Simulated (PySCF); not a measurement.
Level of theory: PBE0 in PySCF with Ac Stuttgart RSC 1997 with ECP60, S def2-TZVP, H def2-TZVP; scalar-relativistic core potentials, no spin–orbit coupling; density-fitted integrals. Open shells, if any, are unrestricted.

**Question.** What shape and geometry does isolated singlet HAcS take (every ligand bound to Ac)?

**Answer.** Formally Ac is in oxidation state +3, with 0 electrons left for the f, d and s shells; the Mulliken f population is 0.24. The lowest minimum found is a singlet of Cs symmetry with Ac–H 2.182 Å, Ac–S 2.476 Å; H–Ac–S 104.5°. Its harmonic wavenumbers are 358 (a'), 430 (a'), 1340 (a') cm⁻¹ and its dipole moment is 9.07 D.

Only a few start shapes were tried, so a lower isomer may exist. Spin–orbit coupling, left out here, can matter for elements this heavy.

Cost: the PySCF run behind this (3 atoms in its input) took 44 s on 4 threads (processor not recorded).
